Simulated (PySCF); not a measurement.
GeBH4O4F

GeBH4O4F is a molecule drawn to mimic a surface site (built as: Ge site whose three back bonds go to OH, F, OB(OH)2; end group H), neutral, singlet. The structure, one conformer, was relaxed in the gas phase by PBE0-D3(BJ)/def2-SVP. No frequency run checks that it is a minimum.

SMILES: OB(O)[O][GeH]([OH])[F]

Coordinates in Å:
```
Ge1    -1.465    0.236    0.377
O2     -2.667   -0.975    0.766
F3     -1.931    1.000   -1.106
O4      0.030   -0.625   -0.014
B5      1.249   -0.003   -0.078
O6      1.330    1.320    0.242
O7      2.365   -0.689   -0.450
H8     -1.379    1.247    1.505
H9     -2.755   -1.656    0.089
H10     2.222    1.667    0.149
H11     2.162   -1.606   -0.659
```

Shieldings: GIAO PBE0/pcSseg-1. Shifts are against computed references at the same level: H TMS (σ 31.27 ppm). Core levels by delta-SCF with SCAN, pcX-2 on the ionised atom and pcseg-1 elsewhere, spin-free X2C; from the vacuum level, for chosen atoms.

(1) Give the NMR and core-level values of the distinct atoms.

(2) Which of O2, O4, O6 holds its core electrons tightest, and by how much against the loosest?

(3) By CAM-B3LYP/def2-SVPD (TDDFT singlets, Tamm-Dancoff triplets, ionisation by delta-SCF), where does absorption start, and what does vertical ionisation take?

## Answers

(1) 
| atoms | bonded to | σ (ppm) | δ (ppm) | core level (eV) |
| --- | --- | --- | --- | --- |
| Ge1 | 1 F + 2 O + 1 H | 1356.9 | - | - |
| O2 | 1 Ge + 1 H | 282.0 | - | 1s 538.83 |
| F3 | 1 Ge | 324.5 | - | 1s 691.54 |
| O4 | 1 B + 1 Ge | 213.2 | - | 1s 538.38 |
| B5 | 3 O | 81.9 | - | 1s 198.50 |
| O6 | 1 B + 1 H | 251.2 | - | 1s 539.45 |
| O7 | 1 B + 1 H | 247.6 | - | - |
| H8 | 1 Ge | 25.51 | 5.76 | - |
| H9 | 1 O | 29.49 | 1.78 | - |
| H10 | 1 O | 28.12 | 3.15 | - |
| H11 | 1 O | 28.16 | 3.11 | - |

Values are those of this one static structure; atoms that internal rotation interchanges would show their mean in an NMR spectrum.

(2) O6 (bonded to 1 B + 1 H), by 1.07 eV over O4 (bonded to 1 B + 1 Ge).

(3) The lowest singlet lies at 8.03 eV (f 0.036), the strongest of the first 6 at 8.83 eV (f 0.092), the lowest triplet at 7.52 eV; vertical ionisation takes 12.04 eV.

Shieldings and excitations lack spin-orbit coupling, which matters at and next to atoms heavier than Zn.

The 3 runs behind this took 5.4 min in all, one thread each of Arm Neoverse V2 on a shared host, launched as `OMP_NUM_THREADS=1 python cluster_run.py task.json out`.
